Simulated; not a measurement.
All-electron atom: the thallium ion Tl2+ in [Xe] 4f14 5d10 6s1.

All-electron calculation, Dirac Kohn-Sham, PBEsol, spin-unpolarised, spherical densities, finite nucleus; Fermi nuclear charge, rms radius 5.4759 fm. Program: a radial shooting solver on a logarithmic mesh with Libxc functionals.

Energy parts (hartree):
part                       energy
total                 -20277.0820
kinetic                23473.0016
electron-nucleus      -51172.8995
Hartree                 7798.6431
exchange-correlation    -375.8272

Orbitals (lengths in bohr, moments of r in powers of bohr; r(max) is where P^2 peaks):
orbital	occ.	eigenvalue (hartree)	r(max)	<r^2>
1s1/2	2	-3139.175	0.01004	0.0003693
2s1/2	2	-559.0523	0.05838	0.005553
2p1/2	2	-536.9191	0.04280	0.003913
2p3/2	4	-461.0573	0.05040	0.005096
3s1/2	2	-133.9217	0.1643	0.03601
3p1/2	2	-123.8857	0.1531	0.03274
3p3/2	4	-107.0227	0.1685	0.03911
3d3/2	4	-90.36764	0.1309	0.02988
3d5/2	6	-86.76476	0.1351	0.03160
4s1/2	2	-30.38454	0.3695	0.1733
4p1/2	2	-26.05278	0.3672	0.1761
4p3/2	4	-21.94942	0.3986	0.2079
4d3/2	4	-14.85713	0.3903	0.2172
4d5/2	6	-14.09140	0.3999	0.2283
4f5/2	6	-4.93281	0.3556	0.2595
4f7/2	8	-4.76376	0.3601	0.2668
5s1/2	2	-5.45746	0.8089	0.8644
5p1/2	2	-4.00082	0.8500	1.000
5p3/2	4	-3.25532	0.9284	1.212
5d3/2	4	-1.26978	1.095	2.072
5d5/2	6	-1.18675	1.130	2.230
6s1/2	1	-0.93366	1.995	5.758

The highest occupied level is 6s1/2 at -25.406 eV. The electron density at the nucleus is 2.519e+06 e/bohr^3.

Time and hardware: the run behind this took 0.17 s (wall time) on one thread (processor not recorded).
